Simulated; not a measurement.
Born–Oppenheimer molecular dynamics of CH₂ClNSi (6 atoms, charge 0, multiplicity 1). It starts from a relaxed structure.

These are results of RKS PBE-D4/def2-SVP, not measurements.

```
ensemble                      : NVE (velocity Verlet)
time step                     : 0.25 fs
steps asked                   : 150
starting velocities drawn for : 500 K
masses                        : H 2.014 u
seed                          : 646472
```

First frame:

```xyz
6
Properties=species:S:1:pos:R:3
N 0.721 -2.213 0.880
C 0.419 -1.154 0.474
Si -0.051 0.527 -0.168
Cl -1.919 0.385 -1.041
H 0.967 0.927 -1.186
H -0.094 1.464 0.996
```

**Question.** What does the run give?

**Answer.** The run went to its last step.

```
steps done                                               : 150
time covered                                             : 37.5 fs
mean temperature over the second half                    : 283 K
spread of the potential energy over the second half      : 4.8 meV per atom
mean potential energy of the second half above the start : 18.7 meV per atom
```

The conserved energy stayed within 0.013 meV per atom of its start (net change 0.01 meV per atom), so the integration is sound. A run of 0.037 ps of so small a system gives no equilibrium averages.

**Question.** What happens to the structure?

**Answer.** The same pairs are bonded in the first frame and the last. Pairs count as bonded within 1.25 times the sum of covalent radii (0.12 Å more for H–H). Another seed would give other details.

**Question.** How do temperature and energy run in time?

**Answer.** 
| time (fs) | T (K) | potential energy less start (eV) | conserved less start (meV/atom) |
| --- | --- | --- | --- |
| 0.0 | 500 | 0.000 | 0.00 |
| 1.2 | 482 | 0.009 | 0.00 |
| 2.5 | 435 | 0.034 | 0.01 |
| 3.8 | 374 | 0.065 | 0.01 |
| 5.0 | 316 | 0.095 | 0.01 |
| 6.2 | 266 | 0.121 | 0.01 |
| 7.5 | 220 | 0.145 | 0.01 |
| 8.8 | 176 | 0.168 | 0.01 |
| 10.0 | 136 | 0.188 | 0.01 |
| 11.2 | 108 | 0.203 | 0.01 |
| 12.5 | 94 | 0.210 | 0.01 |
| 13.8 | 89 | 0.213 | 0.01 |
| 15.0 | 89 | 0.212 | 0.01 |
| 16.2 | 100 | 0.207 | 0.01 |
| 17.5 | 131 | 0.191 | 0.01 |
| 18.8 | 186 | 0.162 | 0.01 |
| 20.0 | 255 | 0.127 | 0.01 |
| 21.2 | 316 | 0.095 | 0.00 |
| 22.5 | 351 | 0.077 | 0.00 |
| 23.8 | 355 | 0.075 | 0.00 |
| 25.0 | 340 | 0.083 | 0.01 |
| 26.2 | 323 | 0.092 | 0.01 |
| 27.5 | 314 | 0.096 | 0.01 |
| 28.8 | 311 | 0.098 | 0.01 |
| 30.0 | 306 | 0.100 | 0.01 |
| 31.2 | 292 | 0.107 | 0.01 |
| 32.5 | 271 | 0.119 | 0.01 |
| 33.8 | 245 | 0.132 | 0.01 |
| 35.0 | 216 | 0.147 | 0.01 |
| 36.2 | 186 | 0.163 | 0.01 |
| 37.5 | 159 | 0.176 | 0.01 |

The run took 9.5 min on 1 CPU thread of a shared host.
